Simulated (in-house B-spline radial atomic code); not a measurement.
# Sr IV (Sr3+): [Ar] 3d10 4s2 4p5

Computed with an all-electron radial atomic-structure program (B-spline basis): non-relativistic Hartree-Fock with fractional occupations, spin-polarised, spherical fractional occupations, point nucleus.

Effective charges: Z_r = [3n² - l(l+1)]/(2<r>) from the radius, Z_e = n√(-2ε) from the energy, and Slater's rules. Values are occupation-weighted means over spin.

```tsv
shell	electrons	ε (eV)	<r> (bohr)	Z_r	Z_e	Slater
1s	2	-15913	0.04017	37.34	34.20	37.70
2s	2	-2217.7	0.1765	33.99	25.53	33.85
2p	6	-2016.5	0.1523	32.84	24.35	33.85
3s	2	-396.44	0.4995	27.03	16.19	26.75
3p	6	-320.9	0.5003	24.98	14.57	26.75
3d	10	-184.76	0.4941	21.25	11.06	16.85
4s	2	-78.02	1.361	17.63	9.58	10.60
4p	5	-54.97	1.516	15.17	8.04	10.60
```

The least bound orbital is 4p down at -50.94 eV, and it is also the most diffuse (<r> = 1.536 bohr).

Caution: exact exchange at fractional occupations of open shells leaves self-interaction of up to several eV.

Run time: the calculation behind this took 0.27 s of wall time on one thread (processor not recorded).
